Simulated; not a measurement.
# Nudged elastic band run: F$_{2}$H$_{7}$NSi

input.yaml

```yaml
crystal:
  periodic: [false, false, false]
  atoms:
    - { symbol: Si, position_ang: [-0.507071, 0.341722, -1.208439] }
    - { symbol: "N", position_ang: [0.169029, -1.057745, -0.352638] }
    - { symbol: H, position_ang: [-0.863151, -0.025966, -2.591037] }
    - { symbol: H, position_ang: [-1.713029, 0.74164, -0.482792] }
    - { symbol: H, position_ang: [0.530094, 1.373787, -1.228722] }
    - { symbol: H, position_ang: [0.375347, 1.121504, 2.033925] }
    - { symbol: F, position_ang: [0.001242, 1.925169, 1.737918] }
    - { symbol: H, position_ang: [0.61755, -0.716075, 1.109664] }
    - { symbol: F, position_ang: [0.875465, -0.444079, 2.014633] }
    - { symbol: H, position_ang: [-0.48198, -1.821155, -0.246135] }
    - { symbol: H, position_ang: [0.996405, -1.438902, -0.786377] }
basis:
  gaussian: { orbitals: def2-mTZVP }
hamiltonian:
  xc: { name: BHLYP }
  dispersion: d4
neb:
  order_check: false
  images: 7
  f_tol: 0.03
  max_iterations: 60
  final_atoms:
    - { symbol: Si, position_ang: [-0.74206948, 1.05510341, -0.90153494] }
    - { symbol: "N", position_ang: [0.58515777, -1.27494157, -0.1371859] }
    - { symbol: H, position_ang: [-1.50678335, -0.05872216, -1.45751187] }
    - { symbol: H, position_ang: [-1.45870673, 2.30132067, -1.22726717] }
    - { symbol: H, position_ang: [0.62614313, 1.18038218, -1.39850572] }
    - { symbol: H, position_ang: [0.19401769, 0.46959476, 1.97794074] }
    - { symbol: F, position_ang: [-0.78853547, 1.06083176, 0.72107266] }
    - { symbol: H, position_ang: [1.14636005, -1.14124679, 0.69005447] }
    - { symbol: F, position_ang: [0.81132494, 0.04041269, 2.52396053] }
    - { symbol: H, position_ang: [-0.06146645, -2.0187376, 0.07295931] }
    - { symbol: H, position_ang: [1.19445889, -1.61409735, -0.86398211] }
  initial_path:
    images:
      - { positions_ang: [[-0.507071, 0.341722, -1.208439], [0.169029, -1.057745, -0.352638], [-0.863151, -0.025966, -2.591037], [-1.713029, 0.74164, -0.482792], [0.530094, 1.373787, -1.228722], [0.375347, 1.121504, 2.033925], [0.001242, 1.925169, 1.737918], [0.61755, -0.716075, 1.109664], [0.875465, -0.444079, 2.014633], [-0.48198, -1.821155, -0.246135], [0.996405, -1.438902, -0.786377]] }
      - { positions_ang: [[-0.51357147, 0.43572022, -1.14381605], [0.18394765, -1.06316101, -0.295123], [-0.8236437, 0.00346479, -2.51683245], [-1.76223175, 0.77413893, -0.49068142], [0.55274439, 1.42359688, -1.21381465], [0.3813804, 1.02262111, 1.95119312], [-0.05808337, 1.78653578, 1.53367981], [0.64657931, -0.7437261, 1.10392609], [0.90311335, -0.39214531, 2.03797354], [-0.49147043, -1.80331401, -0.19331043], [0.98113663, -1.44383128, -0.77319455]] }
      - { positions_ang: [[-0.52007194, 0.52971844, -1.0791931], [0.19886629, -1.06857701, -0.23760801], [-0.78413641, 0.03289559, -2.4426279], [-1.8114345, 0.80663785, -0.49857083], [0.57539478, 1.47340676, -1.19890729], [0.3874138, 0.92373822, 1.86846123], [-0.11740874, 1.64790255, 1.32944163], [0.67560861, -0.7713772, 1.09818817], [0.9307617, -0.34021163, 2.06131408], [-0.50096086, -1.78547301, -0.14048587], [0.96586826, -1.44876057, -0.7600121]] }
      - { positions_ang: [[-0.5265724, 0.62371666, -1.01457015], [0.21378494, -1.07399302, -0.18009301], [-0.74462911, 0.06232638, -2.36842336], [-1.86063725, 0.83913678, -0.50646025], [0.59804517, 1.52321665, -1.18399994], [0.39344721, 0.82485533, 1.78572935], [-0.17673411, 1.50926933, 1.12520344], [0.70463792, -0.79902829, 1.09245026], [0.95841005, -0.28827794, 2.08465462], [-0.51045129, -1.76763202, -0.0876613], [0.95059988, -1.45368985, -0.74682965]] }
      - { positions_ang: [[-0.53307287, 0.71771487, -0.94994721], [0.22870358, -1.07940902, -0.12257801], [-0.70512181, 0.09175717, -2.29421881], [-1.90984, 0.87163571, -0.51434967], [0.62069556, 1.57302653, -1.16909259], [0.39948061, 0.72597244, 1.70299747], [-0.23605948, 1.37063611, 0.92096525], [0.73366723, -0.82667939, 1.08671234], [0.9860584, -0.23634425, 2.10799515], [-0.51994173, -1.74979103, -0.03483673], [0.93533151, -1.45861914, -0.7336472]] }
      - { positions_ang: [[-0.58532203, 0.80206201, -0.93784414], [0.31781713, -1.12829216, -0.12622998], [-0.9055372, 0.05413734, -2.08504207], [-1.79705668, 1.22905695, -0.69257904], [0.62205745, 1.47486544, -1.22644587], [0.34811488, 0.66187802, 1.77173329], [-0.37417848, 1.29318502, 0.8709921], [0.83684043, -0.90532124, 0.98754788], [0.94237503, -0.16715502, 2.2119865], [-0.40532291, -1.81702767, -0.00788772], [1.00011336, -1.49748869, -0.76623093]] }
      - { positions_ang: [[-0.63757118, 0.88640914, -0.92574107], [0.40693068, -1.1771753, -0.12988196], [-1.10595258, 0.01651751, -1.87586534], [-1.68427337, 1.58647819, -0.87080842], [0.62341935, 1.37670435, -1.28379915], [0.29674915, 0.5977836, 1.8404691], [-0.51229747, 1.21573394, 0.82101896], [0.94001364, -0.98396309, 0.88838341], [0.89869167, -0.09796578, 2.31597784], [-0.29070409, -1.88426431, 0.01906129], [1.0648952, -1.53635824, -0.79881466]] }
      - { positions_ang: [[-0.68982033, 0.97075628, -0.91363801], [0.49604423, -1.22605843, -0.13353393], [-1.30636797, -0.02110233, -1.6666886], [-1.57149005, 1.94389943, -1.0490378], [0.62478124, 1.27854327, -1.34115244], [0.24538342, 0.53368918, 1.90920492], [-0.65041647, 1.13828285, 0.77104581], [1.04318685, -1.06260494, 0.78921894], [0.85500831, -0.02877654, 2.41996919], [-0.17608527, -1.95150096, 0.0460103], [1.12967705, -1.5752278, -0.83139839]] }
      - { positions_ang: [[-0.74206948, 1.05510341, -0.90153494], [0.58515777, -1.27494157, -0.1371859], [-1.50678335, -0.05872216, -1.45751187], [-1.45870673, 2.30132067, -1.22726717], [0.62614313, 1.18038218, -1.39850572], [0.19401769, 0.46959476, 1.97794074], [-0.78853547, 1.06083176, 0.72107266], [1.14636005, -1.14124679, 0.69005447], [0.81132494, 0.04041269, 2.52396053], [-0.06146645, -2.0187376, 0.07295931], [1.19445889, -1.61409735, -0.86398211]] }
```

Run as:

```bash
$ dft run input.yaml --threads 2 --pin off --max-ram 3072MiB --backend cpu --events-out ev --progress --plain --runs-dir out
```

Output, in part (warnings, iteration lines, the closing report on the highest movable image, with atoms numbered from 0):

```
NEB end point (image 0): max|allowed force component| = 2.161e-2 eV/Å (the criterion of neb.relax_end_points is 1.000e-2)
NEB end point (image 8): max|allowed force component| = 2.020e-2 eV/Å (the criterion of neb.relax_end_points is 1.000e-2)
NEB iter   1: max|band force component| = 5.457e0 eV/Å  barrier→ = 1.7459 eV  barrier← = 2.3542 eV  Δτ_max = 0.1992 Å  (231 SCF iters)
NEB iter   2: max|band force component| = 2.368e0 eV/Å  barrier→ = 0.7260 eV  barrier← = 1.3343 eV  Δτ_max = 0.2000 Å  (213 SCF iters)
NEB iter   3: max|band force component| = 5.681e0 eV/Å  barrier→ = 0.6294 eV  barrier← = 1.2377 eV  Δτ_max = 0.1000 Å  (210 SCF iters)
NEB iter   4: max|band force component| = 1.122e0 eV/Å  barrier→ = 0.4456 eV  barrier← = 1.0539 eV  Δτ_max = 0.1979 Å  (219 SCF iters)
NEB iter   5: max|band force component| = 2.789e0 eV/Å  barrier→ = 0.5788 eV  barrier← = 1.1871 eV  Δτ_max = 0.0999 Å  (208 SCF iters)
NEB iter   6: max|band force component| = 6.418e-1 eV/Å  barrier→ = 0.5149 eV  barrier← = 1.1231 eV  Δτ_max = 0.2000 Å  (210 SCF iters)
NEB iter   7: max|band force component| = 1.214e0 eV/Å  barrier→ = 0.3258 eV  barrier← = 0.9341 eV  Δτ_max = 0.1003 Å  (208 SCF iters)
NEB iter   8: max|band force component| = 7.559e-1 eV/Å  barrier→ = 0.2518 eV  barrier← = 0.8601 eV  Δτ_max = 0.1006 Å  (214 SCF iters)
NEB iter   9: max|band force component| = 4.236e-1 eV/Å  barrier→ = 0.2372 eV  barrier← = 0.8455 eV  CI = image 2  Δτ_max = 0.1002 Å  (216 SCF iters)
NEB iter  10: max|band force component| = 6.379e-1 eV/Å  barrier→ = 0.3052 eV  barrier← = 0.9135 eV  CI = image 2  Δτ_max = 0.0501 Å  (213 SCF iters)
NEB iter  11: max|band force component| = 3.139e-1 eV/Å  barrier→ = 0.2925 eV  barrier← = 0.9008 eV  CI = image 2  Δτ_max = 0.0863 Å  (214 SCF iters)
NEB iter  12: max|band force component| = 2.722e-1 eV/Å  barrier→ = 0.2650 eV  barrier← = 0.8733 eV  CI = image 2  Δτ_max = 0.0630 Å  (190 SCF iters)
NEB iter  13: max|band force component| = 3.198e-1 eV/Å  barrier→ = 0.2649 eV  barrier← = 0.8732 eV  CI = image 2  Δτ_max = 0.0315 Å  (186 SCF iters)
NEB iter  14: max|band force component| = 3.090e-1 eV/Å  barrier→ = 0.2689 eV  barrier← = 0.8772 eV  CI = image 2  Δτ_max = 0.0518 Å  (183 SCF iters)
NEB iter  15: max|band force component| = 1.828e-1 eV/Å  barrier→ = 0.2748 eV  barrier← = 0.8831 eV  CI = image 2  Δτ_max = 0.0467 Å  (197 SCF iters)
NEB iter  16: max|band force component| = 1.198e-1 eV/Å  barrier→ = 0.2757 eV  barrier← = 0.8840 eV  CI = image 2  Δτ_max = 0.0409 Å  (185 SCF iters)
NEB iter  17: max|band force component| = 1.194e-1 eV/Å  barrier→ = 0.2748 eV  barrier← = 0.8831 eV  CI = image 2  Δτ_max = 0.0481 Å  (207 SCF iters)
NEB iter  18: max|band force component| = 1.115e-1 eV/Å  barrier→ = 0.2745 eV  barrier← = 0.8828 eV  CI = image 2  Δτ_max = 0.0629 Å  (204 SCF iters)
NEB iter  19: max|band force component| = 2.726e-1 eV/Å  barrier→ = 0.2732 eV  barrier← = 0.8815 eV  CI = image 2  Δτ_max = 0.0315 Å  (203 SCF iters)
NEB iter  20: max|band force component| = 6.623e-2 eV/Å  barrier→ = 0.2731 eV  barrier← = 0.8814 eV  CI = image 2  Δτ_max = 0.0627 Å  (206 SCF iters)
NEB iter  21: max|band force component| = 1.178e-1 eV/Å  barrier→ = 0.2725 eV  barrier← = 0.8808 eV  CI = image 2  Δτ_max = 0.0312 Å  (202 SCF iters)
NEB iter  22: max|band force component| = 4.379e-2 eV/Å  barrier→ = 0.2722 eV  barrier← = 0.8805 eV  CI = image 2  Δτ_max = 0.0150 Å  (189 SCF iters)
NEB iter  23: max|band force component| = 3.747e-2 eV/Å  barrier→ = 0.2721 eV  barrier← = 0.8804 eV  CI = image 2  Δτ_max = 0.0216 Å  (168 SCF iters)
NEB iter  24: max|band force component| = 4.874e-2 eV/Å  barrier→ = 0.2723 eV  barrier← = 0.8806 eV  CI = image 2  Δτ_max = 0.0107 Å  (164 SCF iters)
NEB iter  25: max|band force component| = 3.194e-2 eV/Å  barrier→ = 0.2720 eV  barrier← = 0.8803 eV  CI = image 2  Δτ_max = 0.0041 Å  (160 SCF iters)
NEB iter  26: max|band force component| = 3.806e-2 eV/Å  barrier→ = 0.2721 eV  barrier← = 0.8804 eV  CI = image 2  Δτ_max = 0.0020 Å  (158 SCF iters)
NEB iter  27: max|band force component| = 3.133e-2 eV/Å  barrier→ = 0.2721 eV  barrier← = 0.8804 eV  CI = image 2  Δτ_max = 0.0011 Å  (151 SCF iters)
NEB iter  28: max|band force component| = 1.770e-2 eV/Å  barrier→ = 0.2721 eV  barrier← = 0.8804 eV  CI = image 2  Δτ_max = 0.0000 Å  (326 SCF iters)
Total energy: -14916.28200399 eV, -548.1632530274 hartree
Atom 0 at    -0.429012     0.548435    -1.008898 Å, force    -0.000298     0.002116     0.002459 eV/Å
Atom 1 at     0.116266    -0.973710    -0.112115 Å, force    -0.017976    -0.006361    -0.017942 eV/Å
Atom 2 at    -0.348998     0.031079    -2.393735 Å, force    -0.000126     0.000041    -0.000759 eV/Å
Atom 3 at    -1.833896     0.828897    -0.748233 Å, force    -0.000176    -0.000069    -0.000654 eV/Å
Atom 4 at     0.570434     1.598473    -0.888135 Å, force     0.000497    -0.000179    -0.000711 eV/Å
Atom 5 at     0.390161     0.682085     1.699457 Å, force     0.002661    -0.004229    -0.001705 eV/Å
Atom 6 at    -0.505510     1.102754     1.317165 Å, force    -0.000726     0.001793     0.000728 eV/Å
Atom 7 at     0.801528    -0.706794     0.679667 Å, force     0.015864     0.004406     0.017474 eV/Å
Atom 8 at     1.366269    -0.038122     1.807883 Å, force    -0.002506     0.002956    -0.000226 eV/Å
Atom 9 at    -0.661951    -1.409332     0.364479 Å, force     0.000959    -0.000311     0.000097 eV/Å
Atom 10 at     0.534610    -1.663864    -0.717535 Å, force     0.001829    -0.000163     0.001238 eV/Å
Dipole moment:    -0.325072    -0.778518    -0.941187 e Å
```

The forces met the threshold. A vibrational analysis at the climbing image gives one clearly imaginary mode, 228i cm⁻¹: a first-order saddle point. The orbitals stay closed-shell, which can raise the energy where a bond breaks towards radicals; this wasn't checked here.

Final band (atoms are numbered from 1 in the order of the input):

| image | path coordinate (Å) | energy (kcal/mol) | Si1–N2 (Å) | H6–F7 (Å) | H8–F9 (Å) |
| --- | --- | --- | --- | --- | --- |
| 0 | 0.00 | 0.0 | 1.77 | 0.93 | 0.98 |
| 1 | 1.11 | 0.2 | 1.78 | 0.94 | 0.98 |
| 2 | 2.21 | 6.3 | 1.85 | 1.06 | 1.43 |
| 3 | 2.84 | -2.4 | 1.93 | 1.46 | 1.77 |
| 4 | 3.46 | -3.8 | 2.02 | 1.59 | 1.97 |
| 5 | 4.08 | -6.2 | 2.14 | 1.68 | 2.03 |
| 6 | 4.71 | -11.0 | 2.36 | 1.74 | 2.13 |
| 7 | 5.33 | -13.7 | 2.65 | 1.72 | 2.23 |
| 8 | 5.95 | -14.0 | 2.79 | 1.70 | 2.21 |

Time of the run: 7.3 min on 2 threads of Arm Neoverse V1 (shared host), peak memory 0.2 GiB.
